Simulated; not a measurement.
All numbers were calculated with an electronic-structure code.

Basis-set series for CH$_{6}$FGeSb, SMILES `F[CH]([GeH3])[SbH2]`. Total charge 0; spin multiplicity 1. Sb takes the def2 core potential. All single points use the PBE0-D4/def2-TZVP geometry.

| functional | basis | functions | energy (Eh) | HOMO (eV) | LUMO (eV) |
| --- | --- | --- | --- | --- | --- |
| PBE0-D4 | def2-SVP | 116 | -2457.98998 | -7.12 | -0.52 |
| PBE0-D4 | def2-TZVPP | 244 | -2458.43110 | -7.19 | -0.73 |
| ωB97M-V | def2-SVP | 116 | -2458.16493 | -9.14 | 1.31 |
| ωB97M-V | def2-TZVPP | 244 | -2458.61202 | -9.24 | 0.92 |

(1) Give the rows for def2-QZVPP. (An estimate is asked.)

Answers

(1) The calculation gave: 
```tsv
functional	basis	functions	energy (Eh)	HOMO (eV)	LUMO (eV)
PBE0-D4	def2-QZVPP	465	-2458.48564	-7.21	-0.80
ωB97M-V	def2-QZVPP	465	-2458.66555	-9.25	0.77
```

Positive LUMOs are unbound and depend on the basis. Scalar relativity is left out up to krypton.

Wall times of runs on this molecule (10 atoms): PBE0-D4/def2-SVP single point, 1.5 s; B97M-V/def2-TZVPP single point, 7.5 s; PBE0-D4/def2-QZVPP single point, 11 s; PBE0-D4/def2-TZVP vibrational analysis, 2.2 min. They ran on 4 threads (processor not recorded). The program was a development build.
